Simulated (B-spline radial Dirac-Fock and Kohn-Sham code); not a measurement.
**Fr: non-radiative channels of the L3 vacancy**

System: atomic francium, configuration [Rn] 7s1.

Input of the calculation (task.json; shells as n, l, electrons):

```json
{"items": [{
  "Z": 87,
  "q": 0,
  "cfg": [[1, 0, 2], [2, 0, 2], [2, 1, 6], [3, 0, 2], [3, 1, 6], [3, 2, 10], [4, 0, 2], [4, 1, 6], [4, 2, 10], [4, 3, 14], [5, 0, 2], [5, 1, 6], [5, 2, 10], [6, 0, 2], [6, 1, 6], [7, 0, 1]],
  "A": 223,
  "rrms": 5.6951,
  "do": ["binding", "quiet", "decay"],
  "holes": ["K", "L1", "L2", "L3", "M1", "M2", "M3", "M4", "M5", "N1", "N2", "N3", "N4", "N5", "N6", "N7"]
}]}
```

Command: `python xray_run.py task.json out`

Model: independent-particle rates on relativistic LDA orbitals of the hole state (multipoles up to L = 3, Coulomb Auger matrix elements, transition energies from Dirac-Fock). Program: a B-spline atomic structure program. Kinetic energies are configuration averages from the vacuum level; the two-hole energies are estimated from single-hole states.

| transition | kinetic energy (eV) | width (meV) | share (%) |
| --- | --- | --- | --- |
| L3-M1M3 | 6634.1 | 129 | 3.0 |
| L3-M2M3 | 6954.6 | 222 | 5.2 |
| L3-M3M3 | 7616.0 | 258 | 6.0 |
| L3-M3M4 | 8141.7 | 292 | 6.8 |
| L3-M3M5 | 8283.0 | 384 | 8.9 |
| L3-M4M5 | 8798.6 | 808 | 18.8 |
| L3-M5M5 | 8937.1 | 511 | 11.9 |
| L3-M4N5 | 11274.0 | 124 | 2.9 |
| L3-M5N4 | 11377.1 | 151 | 3.5 |
| L3-M5N5 | 11410.5 | 180 | 4.2 |

The listed channels hold 71 % of the non-radiative rate. Summed by principal shells, of 4.30 eV in all: LMM 65.1 %, LMN 26.7 %, LMO 4.3 %, LNN 2.5 %, LNO 0.8 %, LMP 0.3 %.
